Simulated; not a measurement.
Te3+, 49 electrons, occupied as [Kr] 4d10 5s2 5p1. All-electron calculation, Dirac Kohn-Sham, LDA (Slater exchange, Perdew-Wang correlation), spin-unpolarised, spherical densities, point nucleus; open shells fill j = l - 1/2 first. Program: a radial shooting solver on a logarithmic mesh with Libxc functionals.

X-ray form factor f0, the Fourier transform of the density (f0(0) = 49):

sin(theta)/lambda (1/angstrom),f0 (electrons)
0.05,48.413
0.1,46.782
0.15,44.431
0.2,41.724
0.25,38.945
0.3,36.263
0.4,31.442
0.5,27.434
0.6,24.226
0.8,19.809
1,16.991
1.25,14.220
1.5,11.724
2,7.943

The calculation behind this took 0.17 s of wall time on one thread (processor not recorded).
